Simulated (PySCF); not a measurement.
These 4 structures share the formula [C7H12P]+ (charge +1). Method used: PySCF, PBE0-D3(BJ)/def2-SVP geometry optimisation, gas phase. Energies are electronic, without zero-point or thermal terms, for one conformer each. No frequencies were run at this level. Point groups hold within 0.08 Å.

Task: Order them by energy at this level, lowest first, and give relative energies in kcal/mol.
A. `[CH2:1]=[CH:2][C:3]1=[CH:4][CH2:5][CH2:6][P@@H+:7]1[CH3:8]` (charge +1) with C1–C2–C3–C4 -177°, C3–C4–C5–C6 -11°, C4–C5–C6–P7 17°, C5–C6–P7–C8 104°, C2–C3–P7–C6 -172°
B. `[CH2:1]=[CH:2][P+:3]1([CH3:4])[CH2:5][CH:6]=[CH:7][CH2:8]1` (charge +1) with C1–C2–P3–C4 162°
C. `[CH:1]#[C:2][CH2:3][P@H+:4]([CH3:5])[CH2:6][CH:7]=[CH2:8]` (charge +1) with C2–C3–P4–C5 63°, C3–P4–C6–C7 -51°, P4–C6–C7–C8 -100°
D. `C[C@H]1C=C[P@H+](C)C=C1`

Result: D (0.0), B (0.2), A (0.7), C (46.5).

Neighbours under 5.0 kcal/mol apart (C[C@H]1C=C[P@H+](C)C=C1 and C=C[P+]1(C)CC=CC1; C=C[P+]1(C)CC=CC1 and C=CC1=CCC[P@@H+]1C) can change places with a better method, another conformer or zero-point energy.

```json
{"SMILES": "C[C@H]1C=C[P@H+](C)C=C1", "E (Eh)": "-614.31627", "E rel (kcal/mol)": "0.0", "dipole about centre of mass (D)": "2.08", "point group": "Cs", "A, B, C (MHz)": "3647, 1191, 993.7"}
{"SMILES": "C=C[P+]1(C)CC=CC1", "E (Eh)": "-614.31594", "E rel (kcal/mol)": "0.2", "dipole about centre of mass (D)": "1.50", "point group": "C1", "A, B, C (MHz)": "2277, 1537, 1276"}
{"SMILES": "C=CC1=CCC[P@@H+]1C", "E (Eh)": "-614.31509", "E rel (kcal/mol)": "0.7", "dipole about centre of mass (D)": "2.58", "point group": "C1", "A, B, C (MHz)": "2417, 1546, 1067"}
{"SMILES": "C#CC[P@H+](C)CC=C", "E (Eh)": "-614.24218", "E rel (kcal/mol)": "46.5", "dipole about centre of mass (D)": "2.91", "point group": "C1", "A, B, C (MHz)": "2133, 1201, 924.7"}
```

Task: How do the relative energies change in single points at PBE0/pcSseg-1 (no added dispersion term) on the same geometries?

Result: 
| SMILES | PBE0-D3(BJ)/def2-SVP (kcal/mol) | PBE0/pcSseg-1 (kcal/mol) | shift |
| --- | --- | --- | --- |
| C[C@H]1C=C[P@H+](C)C=C1 | 0.0 | 0.0 | 0.0 |
| C=C[P+]1(C)CC=CC1 | 0.2 | 0.4 | +0.2 |
| C=CC1=CCC[P@@H+]1C | 0.7 | 1.2 | +0.5 |
| C#CC[P@H+](C)CC=C | 46.5 | 44.2 | -2.3 |

Each column counts from its own lowest isomer. The order is unchanged; the largest shift is 2.3 kcal/mol.

Task: As an exercise, what shares would exp(−E/RT) give at 500 K from these electronic energies alone (no entropy, no degeneracies)?

Result: RT = 0.994 kcal/mol: C[C@H]1C=C[P@H+](C)C=C1 43.7 %, C=C[P+]1(C)CC=CC1 35.5 %, C=CC1=CCC[P@@H+]1C 20.8 %, C#CC[P@H+](C)CC=C under 0.1 %.

Wall times with 20 atoms in the input: PBE0/pcSseg-1 NMR shielding (4 runs), 31 to 48 s each; PBE0-D3(BJ)/def2-SVP geometry optimisation (4 runs), 1.7 to 3 min each. They ran on one thread of various Arm Neoverse and Intel Xeon processors. Each time covers all that its run computed. The hosts were shared with other jobs.
